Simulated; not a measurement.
`C[S][Sn][F]` + HCl → `[F][Sn][Cl]` + CH₃SH at 600 K and 1 bar (ligand exchange at the Sn–S bond).

Computed with an electronic-structure code on PBE0-D4/def2-TZVP structures; ΔE is electronic, products minus reactants. CCSD(T)/CBS adds triple-zeta CCSD(T) − MP2 to the extrapolated MP2 energy (def2 sets, frozen cores). This one scheme is used for every species. def2 core potentials past Kr. For Sn outer-core shells are correlated without core-valence functions, which leaves a few kJ/mol of doubt a bond. Each species was taken in one conformer, which may not be the lowest.

```json
{"species": "`C[S][Sn][F]`", "CCSD(T)/CBS energy (Eh)": "-751.53065", "H − E (kJ/mol)": "155.2", "S (J/(mol·K))": "411.5"}
{"species": "HCl", "CCSD(T)/CBS energy (Eh)": "-460.38127", "H − E (kJ/mol)": "35.4", "S (J/(mol·K))": "207.2"}
{"species": "`[F][Sn][Cl]`", "CCSD(T)/CBS energy (Eh)": "-773.69640", "H − E (kJ/mol)": "36.1", "S (J/(mol·K))": "338.0"}
{"species": "CH₃SH", "CCSD(T)/CBS energy (Eh)": "-438.22835", "H − E (kJ/mol)": "152.3", "S (J/(mol·K))": "296.8"}
```

H − E and S are ideal-gas, rigid-rotor, harmonic terms from PBE0-D4/def2-TZVP, for one conformer and one mirror image of each species. 1 Eh = 2625.50 kJ/mol, R = 8.31446 J/(mol·K).

Question: By hand: ΔE, ΔH, ΔS and ΔG.

Answer: ΔE = (-773.69640) + (-438.22835) − (-751.53065) − (-460.38127) = -0.01283 Eh = -33.7 kJ/mol. Δ(H − E) = 36.1 + 152.3 − 155.2 − 35.4 = -2.2, so ΔH = -35.9 kJ/mol. ΔS = 338.0 + 296.8 − 411.5 − 207.2 = 16.1 J/(mol·K). ΔG = -35.9 − 600 × (16.1)/1000 = -45.6 kJ/mol.

Question: By hand: the equilibrium constant, and the temperature at which ΔG would vanish if ΔH and ΔS stayed fixed.

Answer: log₁₀ K = −ΔG/(RT ln 10) = 4.0. ΔH and −TΔS have one sign here, so there is no such temperature.

ΔH outweighs TΔS. A doubt of 5 kJ/mol in ΔE shifts log₁₀ K by 0.4 here. Other conformers and mirror images would add mixing entropy, several J/(mol·K) or more a flexible species. These are equilibria of isolated gas molecules and say nothing of rates. Largest T1 diagnostic: 0.016 (customary marks: 0.02 for closed shells, 0.045 for open ones).

Wall-clock times of runs on species here (2 to 7 atoms): PBE0-D4/def2-TZVP relaxation (4 runs), 0.65 to 37 s each; PBE0-D4/def2-TZVP vibrational analysis (4 runs), 1.5 s to 2.3 min each. They ran on 2 to 4 threads of Intel Xeon 6975P-C (where recorded). Some hosts were shared, and the program was a development build.
